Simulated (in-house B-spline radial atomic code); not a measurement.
Orbital energies and mean radii along the 9-electron series, configuration [He] 2s2 2p5. The effective charge is n√(-2ε), a non-relativistic measure. Computed with a B-spline radial code for spherical atoms: Dirac-Hartree-Fock, average of the configuration, finite nuclei.

| ion | Z | energy of 2p1/2 (Eh) | mean radius of 2p1/2 (bohr) | energy of 2s1/2 (Eh) | mean radius of 2s1/2 (bohr) | energy of 2p3/2 (Eh) | mean radius of 2p3/2 (bohr) | effective charge of 2p1/2 |
| --- | --- | --- | --- | --- | --- | --- | --- | --- |
| U83+ | 92 | -1093.49 | 0.044891 | -1115.98 | 0.055525 | -946.67 | 0.05457 | 93.53 |
| Np84+ | 93 | ? | ? | ? | ? | ? | ? | ? |
| Pu85+ | 94 | -1155.62 | 0.043302 | -1178.95 | 0.053723 | -992.26 | 0.053255 | 96.151 |
| Am86+ | 95 | -1187.74 | 0.042526 | -1211.48 | 0.052844 | -1015.49 | 0.052617 | 97.478 |
| Cm87+ | 96 | ? | ? | ? | ? | ? | ? | ? |
| Bk88+ | 97 | ? | ? | ? | ? | ? | ? | ? |
| Cf89+ | 98 | -1288.54 | 0.040264 | -1313.57 | 0.050288 | -1086.9 | 0.050784 | 101.53 |
| Es90+ | 99 | -1323.7 | 0.039531 | -1349.15 | 0.049461 | -1111.29 | 0.050197 | 102.91 |
| Fm91+ | 100 | -1359.69 | 0.038808 | -1385.52 | 0.048648 | -1135.97 | 0.049622 | 104.3 |
| Md92+ | 101 | -1396.54 | 0.038094 | -1422.76 | 0.047845 | -1160.94 | 0.049058 | 105.7 |
| No93+ | 102 | -1434.27 | 0.037388 | -1460.87 | 0.047054 | -1186.21 | 0.048505 | 107.12 |

Q: Fill in the row of Np84+.

A: energy of 2p1/2 (Eh): -1124.22; mean radius of 2p1/2 (bohr): 0.04409; energy of 2s1/2 (Eh): -1147.17; mean radius of 2s1/2 (bohr): 0.054614; energy of 2p3/2 (Eh): -969.32; mean radius of 2p3/2 (bohr): 0.053905; effective charge of 2p1/2: 94.835.

Q: Fill in the row of Cm87+.

A: energy of 2p1/2 (Eh): -1220.58; mean radius of 2p1/2 (bohr): 0.041761; energy of 2s1/2 (Eh): -1244.79; mean radius of 2s1/2 (bohr): 0.051977; energy of 2p3/2 (Eh): -1039; mean radius of 2p3/2 (bohr): 0.051993; effective charge of 2p1/2: 98.816.

Q: Fill in the row of Bk88+.

A: energy of 2p1/2 (Eh): -1254.17; mean radius of 2p1/2 (bohr): 0.041007; energy of 2s1/2 (Eh): -1278.8; mean radius of 2s1/2 (bohr): 0.051126; energy of 2p3/2 (Eh): -1062.81; mean radius of 2p3/2 (bohr): 0.051382; effective charge of 2p1/2: 100.17.

Q: How does the screening of 2p1/2 change?

A: Z less the effective charge goes from -1.53 at Z = 92 to -5.12 at Z = 102; as the effective charge is taken from the energy by the non-relativistic formula, relativistic binding enters this too.

Cost: 11 timed runs behind this took 0.25 to 0.6 s of wall time each (median 0.39 s), on one thread (processor not recorded).
